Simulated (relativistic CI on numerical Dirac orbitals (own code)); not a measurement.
Method of calculation: Dirac-Coulomb-Breit CI, separate exchange-only KLI orbitals for each configuration, a model potential for QED, unscaled Slater integrals (own radial code, finite nucleus).

Configurations in the expansion (outside the closed core [Ne]): 3s²3p⁶3d⁹, 3s²3p⁵3d¹⁰, 3s3p⁶3d¹⁰, 3s²3p⁶3d⁸4s, 3s²3p⁶3d⁸4p, 3s²3p⁶3d⁸4d, 3s²3p⁴3d¹⁰4s, 3s²3p⁵3d⁹4s, 3s²3p⁶3d⁸4f, 3s²3p⁶3d⁷4s², 3s²3p⁴3d¹⁰4p, 3s²3p⁵3d⁹4p, 3s²3p⁶3d⁷4s4p, 3s²3p⁴3d¹⁰4d, 3s3p⁵3d¹⁰4s, 3s²3p⁶3d⁷4s4d, 3s²3p⁵3d⁹4d, 3s²3p⁶3d⁸5s, 3s²3p⁶3d⁷4p², 3s²3p⁵3d⁸4s², 3s²3p⁵3d⁹4f, 3s²3p⁶3d⁸5p, 3s3p⁵3d¹⁰4p, 3s²3p⁶3d⁷4p4d, 3s3p⁶3d⁹4s, 3s²3p⁶3d⁸5d, 3s²3p⁵3d⁸4s4p, 3s²3p⁶3d⁸5f, 3s²3p⁶3d⁸5g, 3s3p⁵3d¹⁰4d, 3s²3p⁶3d⁷4d², 3s²3p⁵3d⁸4s4d, 3s²3p⁵3d⁸4p², 3s3p⁶3d⁹4p, 3s²3p⁴3d⁹4s², 3p⁶3d¹⁰4s. Levels of other configurations are missing.

At this charge energies of transitions that change n are usually good to better than 1 %, and those within a shell (Δn = 0) to a few per cent.

Outline of the computed level scheme of Ds LXXXIV. Lowest level of each configuration: 3s²3p⁶3d⁹ ²D5/2 at 0.00 eV; 3s²3p⁵3d¹⁰ ²P°3/2 at 1100.26 eV; 3s²3p⁶3d⁸4s ⁴F9/2 at 3899.85 eV; 3s3p⁶3d¹⁰ ²S1/2 at 4033.39 eV; 3s²3p⁶3d⁸4p ⁴D°7/2 at 4095.58 eV; 3s²3p⁵3d⁹4s ⁴F°9/2 at 4962.46 eV.

Some strong electric-dipole decays among the lowest 45 levels: 3s²3p⁶3d⁸4p ²D°5/2 → 3s²3p⁶3d⁹ ²D5/2 (2.7e+14 s⁻¹); 3s²3p⁵3d⁹4s ²F°7/2 → 3s²3p⁶3d⁹ ²D5/2 (2.3e+14 s⁻¹); 3s3p⁶3d¹⁰ ²S1/2 → 3s²3p⁵3d¹⁰ ²P°3/2 (2.1e+14 s⁻¹); 3s²3p⁵3d¹⁰ ²P°1/2 → 3s²3p⁶3d⁹ ²D3/2 (1.9e+14 s⁻¹); 3s²3p⁵3d⁹4s ²D°3/2 → 3s²3p⁶3d⁹ ²D5/2 (1.4e+14 s⁻¹); 3s²3p⁶3d⁸4p ²D°3/2 → 3s²3p⁶3d⁹ ²D3/2 (1.2e+14 s⁻¹); 3s²3p⁶3d⁸4p ²F°7/2 → 3s²3p⁶3d⁹ ²D5/2 (7.4e+13 s⁻¹); 3s²3p⁶3d⁸4p ⁴D°3/2 → 3s²3p⁶3d⁹ ²D5/2 (6.6e+13 s⁻¹).

LS names give the leading component of a level, which can be under half, so a name can repeat, a term be missing and a line seem to break the LS rules.

The run behind this took 13 s (wall time) on one thread (processor not recorded).
